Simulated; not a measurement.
A set of 12 reactions (substitution), with CCSD(T)/CBS values in kJ/mol:

```csv
reaction,ΔE
`[CH3][Al]([F])[CH2][SiH3]` + `[CH3][In]([NH2])[Cl]` → `C[NH][In]([CH3])[Cl]` + `[F][AlH][CH2][SiH3]`,91.5
`CCNC` + `[SiH3]NP` → `CCN([SiH3])P` + CH₃NH₂,6.7
`CCC(C)C(=O)O` + `CCC(C)O` → `CC[C@H](C)O[C@@H](C)CC` + `O=CO`,50.1
`CS[SiH2][SiH3]` + `[F][Sn][SH]` → `C[S][Sn][F]` + `[SiH3][SiH2]S`,1.7
`[SiH3]C(Cl)I` + CH₃OH → `COC(Cl)I` + SiH₄,56.5
`CC(C)[O][InH][F]` + `[NH2][AlH2]` → `CC(C)[NH][AlH2]` + `[OH][InH][F]`,-4.0
`C=COBC` + `C[O][In]([OH])[SH]` → `C[O][In]([SH])[O]C` + `BOC=C`,105.1
`COCO` + H–F → `COCF` + H₂O,-1.6
`C=C(O)NC` + `[NH2][Al]([NH2])[OH]` → `C[NH][Al]([NH2])[OH]` + `C=C(N)O`,22.6
`C[CH2][Mg][OH]` + `CBO` → `CBOC` + `[CH3][Mg][OH]`,26.7
`O=CC(O)S` + `O[SiH2]S` → `O=CS[SiH2]O` + `OCS`,4.5
`CC(=N)O` + `[OH][GeH]([F])[SH]` → `C[O][GeH]([F])[SH]` + `N=CO`,80.9
```

Isolated molecules relaxed with PBE0-D4/def2-TZVP; ΔE leaves out vibrations. CCSD(T)/CBS is the MP2 limit (def2-TZVPP, def2-QZVPP) plus CCSD(T) − MP2 in def2-TZVPP, frozen cores. This one scheme is used for every species. DFT in def2-TZVPP. B3LYP here is the variant with VWN-RPA as its local correlation; programs differ in this. def2 core potentials past Kr. For Ge, I, In, Mg, Sn outer-core shells are correlated without core-valence functions, which leaves a few kJ/mol of doubt a bond. Scalar relativity is left out up to krypton. Each species was taken in one conformer, which may not be the lowest.

Task: Give the mean, mean absolute and largest difference (level minus CCSD(T)/CBS, kJ/mol) for: PBE-D4, PBE0-D4, B3LYP-D4, ωB97X-V, r2SCAN, HF/def2-TZVPP, SCS-MP2/def2-TZVPP, CCSD/def2-TZVPP, HF/def2-QZVPP, MP2/def2-QZVPP, SCS-MP2/def2-QZVPP, HF/CBS(def2), MP2/CBS(def2), CCSD/CBS(def2). (An estimate is asked.)

Result: Computed: 
| level | mean | mean absolute | largest |
| --- | --- | --- | --- |
| PBE-D4 | -3.3 | 3.3 | -13.0 |
| PBE0-D4 | -1.2 | 1.6 | -7.1 |
| B3LYP-D4 | -4.6 | 4.6 | -12.1 |
| ωB97X-V | -2.9 | 3.7 | -11.6 |
| r2SCAN | -1.3 | 3.6 | -13.7 |
| HF/def2-TZVPP | -3.2 | 7.3 | -15.6 |
| SCS-MP2/def2-TZVPP | -1.9 | 2.2 | -4.9 |
| CCSD/def2-TZVPP | -1.1 | 2.5 | -4.8 |
| HF/def2-QZVPP | -3.2 | 7.4 | -16.1 |
| MP2/def2-QZVPP | 1.5 | 2.8 | 4.8 |
| SCS-MP2/def2-QZVPP | -0.9 | 1.3 | -3.4 |
| HF/CBS(def2) | -3.2 | 7.5 | -16.2 |
| MP2/CBS(def2) | 2.2 | 3.5 | 6.2 |
| CCSD/CBS(def2) | 0.5 | 1.1 | 2.6 |

The largest T1 diagnostic in the set is 0.017, for `[OH][InH][F]` (customary mark 0.02).

CCSD(T)/CBS is a level of theory with its own doubt, and the functionals carry their triple-zeta basis error, so these figures describe this set and don't rank the functionals.

Wall-clock times of runs on species here (2 to 27 atoms): PBE-D4/def2-TZVPP single point (48 runs), 0.2 to 12 s each on 2 to 4 threads, plus one NVIDIA H100 GPU for 6 of the runs; wB97X-V/def2-TZVPP single point (48 runs), 0.4 to 17 s each on 2 to 4 threads, plus one NVIDIA H100 GPU for 6 of the runs; PBE0-D4/def2-TZVP relaxation (48 runs), 0.76 s to 5.7 min each on 2 to 4 threads, plus one NVIDIA H100 GPU for 8 of the runs; PBE0-D4/def2-TZVP vibrational analysis (34 runs), 0.8 s to 4.3 min each on 2 to 4 threads, plus one NVIDIA H100 GPU for one of the runs. They ran on various AMD EPYC, Arm Neoverse and Intel Xeon processors (where recorded). Some hosts and some GPUs were shared, so the times are rough. The program was a development build.
